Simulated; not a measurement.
Values are calculated unless marked as measured or tabulated.
Lr+, configuration [Rn] 5f14 7s2.

Level of theory: Dirac Kohn-Sham, PBEsol, spin-unpolarised, spherical densities, point nucleus (a radial shooting solver on a logarithmic mesh with Libxc functionals).

Energy parts (eV):
part                       energy
total                 -1027952.41
kinetic                1366944.30
electron-nucleus      -2754584.89
Hartree                 375644.50
exchange-correlation    -15956.32

Orbitals (lengths in bohr, moments of r in powers of bohr; r(max) is where P^2 peaks; r(90%) holds 90 % of the orbital's charge):
orbital  occ.  eigenvalue (eV)      <r>    r(max)      <r^2>  r(90%)  small-component weight
1s1/2       2        -153808.1  0.01138  0.006453  0.0001857  0.0214                1.68e-01
2s1/2       2        -30051.86  0.04690   0.04033   0.002684  0.0751                4.05e-02
2p1/2       2        -29055.33  0.03731   0.02770   0.001798  0.0643                4.07e-02
2p3/2       4        -22212.56  0.04919   0.03821   0.002953  0.0801                3.25e-02
3s1/2       2        -7850.837   0.1231    0.1149    0.01752   0.183                1.41e-02
3p1/2       2        -7403.048   0.1149    0.1056    0.01556   0.175                1.41e-02
3p3/2       4        -5780.013   0.1361    0.1262    0.02157   0.204                1.16e-02
3d3/2       4        -5113.940   0.1165   0.09608    0.01595   0.181                1.15e-02
3d5/2       6        -4810.576   0.1225    0.1013    0.01751   0.189                1.10e-02
4s1/2       2        -2130.817   0.2651    0.2546    0.07957   0.380                5.34e-03
4p1/2       2        -1923.691   0.2620    0.2498    0.07833   0.380                5.23e-03
4p3/2       4        -1477.161   0.3019    0.2883     0.1036   0.435                4.30e-03
4d3/2       4        -1161.955   0.2948    0.2746     0.1001   0.436                4.08e-03
4d5/2       6        -1084.394   0.3060    0.2851     0.1076   0.451                3.87e-03
4f5/2       6        -668.9171   0.2873    0.2364    0.09575   0.440                3.52e-03
4f7/2       8        -646.9932   0.2926    0.2408    0.09917   0.447                3.44e-03
5s1/2       2        -504.5737   0.5349    0.5146     0.3203   0.754                1.90e-03
5p1/2       2        -417.9588   0.5497    0.5240     0.3397   0.781                1.79e-03
5p3/2       4        -299.0753   0.6331    0.5999     0.4502   0.899                1.42e-03
5d3/2       4        -175.3900   0.6869    0.6308     0.5361   0.996                1.19e-03
5d5/2       6        -158.0552   0.7149    0.6541     0.5807    1.04                1.11e-03
6s1/2       2         -78.6215    1.173     1.072      1.539    1.67                4.65e-04
6p1/2       2         -52.3571    1.300     1.156      1.905    1.88                3.75e-04
6p3/2       4         -33.7994    1.584     1.379      2.834    2.30                2.49e-04
5f5/2       6         -20.9177   0.9759    0.7564      1.159    1.55                6.38e-04
5f7/2       8         -18.2635    1.011    0.7729      1.252    1.61                6.03e-04
7s1/2       2         -11.5218    3.165     2.769      11.24    4.58                5.90e-05

The highest occupied level is 7s1/2 at -11.522 eV. The density falls to 0.001 e/bohr^3 at r = 4.55 bohr.

Time and hardware: the run behind this took 0.21 s of wall time on one thread (processor not recorded).
